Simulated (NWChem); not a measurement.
Species: C4H5NO; SMILES Nc1ccoc1

```xyz
11

N     -0.0197     2.0960     0.0751
C     -0.0178     0.7090     0.0045
C      1.1482    -0.1289     0.0135
C      0.6883    -1.4120     0.0072
O     -0.6499    -1.4396    -0.0016
C     -1.0843    -0.1517    -0.0089
H      0.7566     2.5287    -0.4116
H     -0.8937     2.5241    -0.2067
H      2.1877     0.1923     0.0362
H      1.1934    -2.3751     0.0090
H     -2.1601    -0.0014    -0.0062
```
Atoms are numbered in this order, from 1.

All runs use the structure optimised with PBE0/def2-SVP.

**Question.** Give the principal values of the shielding tensors (ppm) of N1, C2, C3, C4, O5 from KT2/pcSseg-1, GIAO (NWChem), with their diamagnetic and paramagnetic parts as GIAO splits them.

**Answer.** 
| atom | σ11 | σ22 | σ33 | isotropic | diamagnetic | paramagnetic |
|---|---|---|---|---|---|---|
| N1 | 187.2 | 199.5 | 250.6 | 212.4 | 319.8 | -107.4 |
| C2 | -10.1 | 35.9 | 129.5 | 51.8 | 253.0 | -201.2 |
| C3 | 13.2 | 87.3 | 149.4 | 83.3 | 251.8 | -168.5 |
| C4 | -15.4 | 52.2 | 107.1 | 48.0 | 251.1 | -203.1 |
| O5 | -70.0 | 7.3 | 247.0 | 61.4 | 392.9 | -331.4 |
